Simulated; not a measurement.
Consider the ligand exchange at the Si–N bond: `CN([SiH2]Cl)[SiH2]Cl` + `[SH][GeH3]` → `Cl[SiH2][S][GeH3]` + `CN[SiH2]Cl`.

Gas-phase electronic energies from the program, PBE0-D4/def2-TZVP geometries. CBS: MP2 limit from def2 TZ/QZ plus the TZ coupled-cluster correction, frozen cores. DFT in def2-TZVPP. B3LYP here is the variant with VWN-RPA as its local correlation; programs differ in this. For Ge outer-core shells are correlated without core-valence functions, which leaves a few kJ/mol of doubt a bond. Scalar relativity is left out up to krypton. Each species was taken in one conformer, which may not be the lowest.

Problem. Is it downhill or uphill in electronic energy at CCSD(T)/CBS, and by how much? (Best estimate.)

Solution. Computed: Nearly level: ΔE = +0.3 kcal/mol.

Problem. What do these levels give: r2SCAN-D4, PBE0-D4, B3LYP-D4, ωB97M-V, B3LYP, HF/def2-TZVPP, MP2/def2-TZVPP, SCS-MP2/def2-TZVPP, CCSD/def2-TZVPP, MP2/def2-QZVPP, MP2/CBS(def2), CCSD/CBS(def2)? (An estimate is asked.)

Solution. The program gave: r2SCAN-D4 -0.6, PBE0-D4 -1.2, B3LYP-D4 0.9, ωB97M-V 0.6, B3LYP -0.3, HF/def2-TZVPP 1.1, MP2/def2-TZVPP 0.8, SCS-MP2/def2-TZVPP 1.3, CCSD/def2-TZVPP 1.6, MP2/def2-QZVPP 0.2, MP2/CBS(def2) -0.4, CCSD/CBS(def2) 0.4 kcal/mol.

Largest T1 diagnostic among the species: 0.011.

The D4 term adds +1.2 kcal/mol with B3LYP and +0.7 kcal/mol with PBE0; it sums over pairs of atoms, weighted by their polarisabilities, and B3LYP, whose exchange is more repulsive, gets the larger term.

Wall times of runs on species here (6 to 13 atoms): PBE0-D4/def2-TZVPP single point (4 runs), 1.6 to 3.6 s each on 2 to 4 threads, plus one NVIDIA H100 GPU for one of the runs; PBE0-D4/def2-TZVP vibrational analysis (3 runs), 33 s to 2.5 min each on 2 to 4 threads. The processor was AMD EPYC 7R13 (where recorded). Some hosts and some GPUs were shared, and the program was a development build.
